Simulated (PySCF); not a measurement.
**FrF at r²SCAN**

Computed with r²SCAN; basis Fr cc-pVTZ-X2C, F cc-pVTZ-DK; spin-free X2C with a Gaussian nucleus; PySCF 2.14.

```json
{
 "state": "singlet, closed shell",
 "bond length": "2.394 Å",
 "harmonic wavenumber": "356 cm⁻¹",
 "force constant": "1.30 mdyn/Å",
 "rotational constant Be": "0.1680 cm⁻¹",
 "anharmonicity ωexe": "1.46 cm⁻¹",
 "vibration–rotation constant αe": "0.000984 cm⁻¹",
 "well depth De to Fr + F": "495 kJ/mol",
 "dissociation energy D0": "493 kJ/mol",
 "HOMO–LUMO gap": "4.30 eV",
 "bond order (Mayer)": "0.76",
 "dipole moment (positive dipole means Fr(−)F(+))": "-7.30 D"
}
```

These are scalar-relativistic numbers at best; spin–orbit coupling would shift them, the dissociation energy most.
